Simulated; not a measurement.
The numbers below are computed, except where a source is named.
Fractional charge and spin in the 6s shell of mendelevium: the spin-up occupation runs from 0 to 1 and the spin-down occupation from 0 to 1; the fullest corner is Md2+, [Xe] 4f14 5d10 5f(up 6.5, down 6.5) 6p6 6s(up 1, down 1). Code: a radial shooting solver on a logarithmic mesh with Libxc functionals. Model: scalar-relativistic Kohn-Sham, r2SCAN, spin-polarised, spherical densities, finite nucleus; meta-GGA in the generalised Kohn-Sham scheme; Fermi nuclear charge, rms radius of each element as measured or else 0.836 A^(1/3) + 0.57 fm. Energy (eV) above the fullest corner. The planes named below are the two flat planes that join the four corners, with an edge along up + down = one added electron.

\begin{tabular}{lrrrrr}
down \ up & 0 & 0.25 & 0.5 & 0.75 & 1 \\ \hline
0 & 185.187 & 158.694 & 133.121 & 108.463 & 84.713 \\
0.25 & 158.694 & 133.223 & 108.661 & 85.003 & 62.239 \\
0.5 & 133.121 & 108.661 & 85.099 & 62.427 & 40.635 \\
0.75 & 108.463 & 85.003 & 62.427 & 40.727 & 19.893 \\
1 & 84.713 & 62.239 & 40.635 & 19.893 & 0.000 \\
\end{tabular}

Corners above the fullest one (they belong to Md3+ and the next ion): (up 1, down 0) 84.713 eV, (up 0, down 1) 84.713 eV, (up 0, down 0) 185.19 eV. With half an added electron in each spin the energy lies 0.386 eV from the planes, and with half an added electron in spin up alone -1.829 eV. The planes are only a guide here: the flat-plane condition holds for ground states with one frontier orbital, while this shell lies below other occupied shells, so the corners above the fullest one are inner-hole states and not the ground states of those ions.

Run times: 15 timed runs behind this took 0.42 to 0.43 s of wall time each (median 0.42 s), on one thread of Arm Neoverse N1. The hosts were shared, so the times are rough.
